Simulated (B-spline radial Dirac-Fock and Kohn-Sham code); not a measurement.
EELS cross sections of the Se L2 (2p1/2) edge

System: the free selenium atom in the configuration [Ar] 3d10 4s2 4p4. Level of theory: the first Born approximation with generalised oscillator strengths from a Dirac-Hartree-Slater potential (longitudinal and transverse terms; continuum final states only, so no white lines or fine structure); a radial B-spline solver. The edge is taken at 1474.3 eV (tabulated value).

The run's input, task.json:

```json
{"items": [{
  "Z": 34,
  "q": 0,
  "cfg": [[1, 0, 2], [2, 0, 2], [2, 1, 6], [3, 0, 2], [3, 1, 6], [3, 2, 10], [4, 0, 2], [4, 1, 4]],
  "A": 80,
  "rrms": 4.14,
  "do": "eels",
  "beams": [[60, 5], [60, 20], [80, 20], [80, 50], [100, 5], [100, 10], [120, 5], [120, 10], [120, 20], [200, 5], [200, 10], [200, 50], [300, 5], [300, 10]],
  "edges": {"L2": 1474.3}
}]}
```

Launch: `python xray2_run.py task.json out`

Generalised oscillator strength df/dE of the whole subshell in 10⁻³ per eV, against momentum transfer:

```
q (1/a₀)  1 eV above  50 eV above  80 eV above  150 eV above
  0.0400       0.814         1.72         1.69          1.53
  0.0695       0.814         1.72         1.69          1.53
   0.121       0.814         1.72         1.69          1.53
   0.210       0.814         1.72         1.69          1.53
   0.365       0.813         1.72         1.69          1.53
   0.634       0.810         1.71         1.68          1.53
    1.10       0.800         1.69         1.66          1.51
    1.91       0.773         1.62         1.60          1.47
    3.33       0.696         1.44         1.44          1.35
    5.78       0.517         1.02         1.03          1.02
    10.0       0.232        0.407        0.419         0.437
    17.5      0.0393       0.0617       0.0639        0.0682
    30.3     0.00247      0.00333      0.00342       0.00367
```

As q goes to zero the values tend to the optical oscillator strength. At 150 eV above the edge the largest value on this grid is at q = 0.0400 per a₀; a free electron at rest would take up the loss of 1624 eV at q = 10.9 per a₀, where the Bethe ridge forms once the loss is well above the edge energy.

Values without a named source are computed, but for edge energies of neutral atoms, which are taken from tables.
